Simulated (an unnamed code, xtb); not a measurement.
One start, two levels: trichloroethylene (intended: SMILES ClC=C(Cl)Cl), torsions set: Cl1-C2-C3-Cl4 = 60 deg.

```xyz
6

Cl    -1.0111     1.5658    -1.0282
C      0.1858     0.4431    -0.5459
C     -0.0177    -0.4385     0.4290
Cl    -1.2485    -1.6273     0.4008
Cl     0.9749    -0.4425     1.8305
H      1.1168     0.4995    -1.0862
```
Charge 0, spin multiplicity 1.

With GFN2-xTB (xtb 6.7.1) the first stationary point (minimum) lies 32.0 kcal/mol below the start; the intended bonds are there; point group Cs.

**Question.** What does B3LYP (VWN5)-D3(BJ)/def2-TZVP, restricted in the unnamed code give from the same start?

**Answer.** The same connectivity: the first stationary point (minimum) lies 36.0 kcal/mol below the start; the intended bonds are there; point group Cs.
Distances (Å): Cl1–C2 1.718, C2–C3 1.329, C2–H6 1.079, C3–Cl4 1.717, C3–Cl5 1.730; angles (°): Cl1–C2–C3 124.0, Cl1–C2–H6 115.1, C3–C2–H6 120.8, C2–C3–Cl4 124.3, C2–C3–Cl5 120.1, Cl4–C3–Cl5 115.6.  Bonds are judged by distance (1.2 times the sum of covalent radii, 1.32 for bridging hydrogen, 1.5 where pieces are held stiffly; atoms across a flat four-ring of two O, N, S or halogen bridges, and doubly bridged s-block atoms, are not joined).
